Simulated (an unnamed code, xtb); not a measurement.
Relative energy of two isomers of C2H4BrCl

Structure X is `ClCCBr`, a singlet and structure Y is `C[C@@H](Cl)Br`, a singlet. Both are isolated molecules in the gas phase, relaxed with B3LYP-D3(BJ)/def2-SVP; the shapes shown needn't be the lowest conformers.

X (Å):

```
atom    x (Å)    y (Å)    z (Å)
   C  -0.1490  -0.2044   0.5712
   C  -0.8374   0.3190  -0.6681
  Br   1.4366   0.8367   1.0660
  Cl   0.1570   0.1201  -2.1534
   H  -0.8315  -0.1478   1.4304
   H  -1.7685  -0.2458  -0.8273
   H  -1.0803   1.3856  -0.5728
   H   0.1873  -1.2400   0.4372
```

Y (Å):

```
atom    x (Å)    y (Å)    z (Å)
   C   0.3202  -0.6784   0.0382
   C  -1.1889  -0.7647   0.0670
  Br   1.1016  -1.5974   1.5990
  Cl   0.8683   1.0276  -0.0369
   H  -1.5993  -0.2767  -0.8308
   H   0.7591  -1.1853  -0.8273
   H  -1.5060  -1.8180   0.0805
   H  -1.5878  -0.2598   0.9580
```

Energies in hartree; the thermal terms are from B3LYP-D3(BJ)/def2-SVP harmonic frequencies (ideal gas, rigid rotor, one conformer each, 298.15 K, 1 atm) and include the zero-point energy:

```
                               X            Y
E, CCSD(T)/def2-SVP  −3110.164648  −3110.165258
    E, MP2/def2-SVP  −3110.108856  −3110.110260
  E, MP2/def2-TZVPP  −3110.836384  −3110.837183
  zero-point energy      0.057219      0.056552
       H(298 K) − E      0.063052      0.062518
       G(298 K) − E      0.027081      0.026724
```

Task: Correct the CCSD(T) difference for the basis set by the MP2 change, then work out ΔE, ΔE₀, ΔH and ΔG for X → Y in kJ/mol (1 Eh = 2625.50 kJ/mol) and the equilibrium ratio [Y]/[X].

Result: 1. Differences Y − X: CCSD(T) −0.000610, MP2 in the small set −0.001404, MP2 in the large set −0.000799 Eh.
2. ΔE = −0.000610 + (−0.000799 − (−0.001404)) = −0.000005 Eh = −0.01 kJ/mol.
3. ΔE₀ = ΔE + ΔZPE = −0.000005 + (−0.000667) Eh = −1.76 kJ/mol.
4. ΔH = ΔE + (−0.000534) Eh = −1.42 kJ/mol.
5. ΔG = ΔE + (−0.000357) Eh = −0.95 kJ/mol, so ΔS = (ΔH − ΔG)/T = −1.6 J/(mol K).
6. kT = 0.9442 mEh, so K = [Y]/[X] = exp(−ΔG/kT) = exp(+0.38) ≈ 1.5.

The two are too close for this level to say which is favoured. An error of 4 kJ/mol in ΔG would change K by a factor of 5. Mirror images and further conformers aren't counted.

As drawn, both hold the same kinds of bond in the same numbers. Structure X has 0 methyl groups, Y 1.

Other levels gave ΔE = −6.7 (GFN2-xTB); +2.4 (HF/STO-3G, GFN2-xTB geometries); −3.8 (r2SCAN-D4/def2-SVP, GFN2-xTB geometries); −1.0 (B3LYP-D3(BJ)/def2-SVP); +8.2 (HF/def2-SVP); −3.7 (MP2/def2-SVP); −1.6 (CCSD(T)/def2-SVP) kJ/mol. The correlated steps freeze 16 core orbitals; the filled d shell of Br is correlated, in a basis made for valence electrons. Programs: unnamed code, xtb 6.7.1.

Wall-clock times with 8 atoms in the input: unnamed code (12 runs), 0.3 s to 2.7 min each. They ran on one thread of Arm Neoverse V1. The hosts were shared with other jobs. The unnamed code was a development build.
